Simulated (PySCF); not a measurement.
## Finite-field polarisability of Ti+ (titanium, charge +1)

[Ar] 3d2 4s1, high-spin 4F determinant. All numbers are calculated (PySCF 2.14, no relativity, point nucleus, in aug-cc-pVTZ). Frozen: [Ar]. Energy changes in a uniform field (μhartree):

| axis | F (au) | HF | MP2 | CCSD | CCSD(T) |
| --- | --- | --- | --- | --- | --- |
| x | 0.0018 | -104.683 | -99.596 | -99.565 | -99.539 |
| x | 0.0036 | -418.751 | -398.521 | -398.600 | -398.519 |
| y | 0.0018 | -104.683 | -99.596 | -99.565 | -99.539 |
| y | 0.0036 | -418.751 | -398.521 | -398.600 | -398.519 |
| z | 0.0018 | -104.658 | -99.566 | -99.516 | -99.488 |
| z | 0.0036 | -418.352 | -398.052 | -397.834 | -397.723 |

Task: Derive α along x at CCSD(T) from the two fields.

Result: With ΔE = −αF²/2 − γF⁴/24, α = −(16 ΔE(F) − ΔE(2F))/(6F²) = 61.43 bohr³.

Task: And the mean polarisability at each level?

Result: HF 64.62, MP2 61.47, CCSD 61.44, CCSD(T) 61.42 bohr³.
